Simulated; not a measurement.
Species: Mn24+. Configuration: 1s0.5 2s0.5 (fractional occupations, a model configuration). Method: scalar-relativistic Kohn-Sham, BLYP, spin-polarised, spherical densities, point nucleus; open shells are filled with parallel spins first; computed with a radial shooting solver on a logarithmic mesh with Libxc functionals.

Radial electron density D(r) = 4 pi r^2 rho(r):

r (bohr)  D(r) (e/bohr)
0.006531          1.168
0.007306          1.400
0.008106          1.650
0.009067          1.959
0.01006           2.286
0.01116           2.652
0.01249           3.091
0.01385           3.538
0.0155            4.056
0.0172            4.564
0.01908           5.086
0.02134           5.647
0.02368           6.145
0.02649           6.630
0.02939           7.004
0.03261           7.274
0.03648           7.417
0.04047           7.388
0.04527           7.162
0.05023           6.770
0.05574           6.214
0.06234           5.467
0.06917           4.690
0.07676           3.896
0.08585           3.103
0.09526           2.497
0.1066            2.044
0.1182            1.835
0.1312            1.818
0.1467            1.961
0.1628            2.166
0.1821            2.361
0.2021            2.438
0.2242            2.364
0.2508            2.110
0.2783            1.749
0.3113            1.297
0.3454           0.8927
0.3832           0.5550
0.4286           0.2940
0.4756           0.1438
0.532           0.05730
0.5903          0.02094
0.655          0.006502
0.7326         0.001510
0.8129        0.0003163

D(r) has 2 maxima, at r = 0.0377, 0.204 bohr, and minima at 0.126 bohr, inside which lie 0.52 electrons.

Cost: the run behind this took 0.04 s (wall time) on one thread (processor not recorded).
